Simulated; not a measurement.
Values are calculated unless marked as measured or tabulated.
Q: These are the eigenvalues of the occupied orbitals of an atom or ion with whole-number occupations (eV). Level of theory: non-relativistic Kohn-Sham, LDA (Slater exchange, Perdew-Wang correlation), spin-polarised, spherical densities, point nucleus (a radial shooting solver on a logarithmic mesh with Libxc functionals).

| orbital | eigenvalue |
|---|---|
| 1s down | -140274.2 |
| 1s up | -140274.2 |
| 2s up | -25300.33 |
| 2s down | -25300.18 |
| 2p up | -24619.07 |
| 2p down | -24618.98 |
| 3s up | -6870.426 |
| 3s down | -6869.445 |
| 3p up | -6524.033 |
| 3p down | -6523.107 |
| 3d up | -5874.444 |
| 3d down | -5873.710 |
| 4s up | -2029.842 |
| 4s down | -2029.256 |
| 4p up | -1860.745 |
| 4p down | -1860.150 |
| 4d up | -1542.524 |
| 4d down | -1541.896 |
| 4f up | -1094.825 |
| 4f down | -1093.998 |
| 5s up | -617.1013 |
| 5s down | -614.5323 |
| 5p up | -544.1185 |
| 5p down | -541.5432 |
| 5d up | -411.7381 |
| 5d down | -409.1742 |
| 5f up | -243.5058 |
| 5f down | -241.0721 |
| 6s up | -226.4190 |
| 6s down | -225.3125 |
| 6p up | -199.9046 |
| 6p down | -198.9521 |

Which element is it, and in what charge state? The configuration may be excited. Open shells, if any, are filled with parallel spins first.

A: Z = 108, hassium, charge +11: Hs11+ in [Rn] 5f11. The list shows which subshells hold electrons but not how many an open one holds; the 1s level, -5155 hartree, gives Z - s = 101.5 by -(Z - s)^2/2, which with screening narrows Z to a few neighbours, and the depths of the outer levels then fix element, charge and occupations together.

Timing: the run behind this needed 0.28 s of wall time on one thread (processor not recorded).
